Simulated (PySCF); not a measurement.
Al(Cl)3(OH2) (AlCl3H2O), SMILES O.[Cl][Al]([Cl])[Cl] (of its parts, which are bonded in the computed structure), neutral, multiplicity 1.

Geometry optimised at B3LYP-D3(BJ)/def2-SVP. The structure was generated by enumeration; whether it is a known compound was not checked.

Level of theory: r2SCAN/def2-TZVP in PySCF.

Gas-phase values at a fixed geometry.

total energy: -1699.64897 hartree
point group: Cs
highest occupied level: -7.70 eV
lowest empty level: -1.10 eV
orbital gap: 6.60 eV
dipole moment: 5.05 D
quadrupole, principal values (traceless, Buckingham form, about the centre of nuclear charge): -10.15, -6.99, 17.14 D·Å
mean static polarisability: 63.1 bohr³ (9.36 Å³)
polarisability, principal values: 54.8, 66.9, 67.6 bohr³
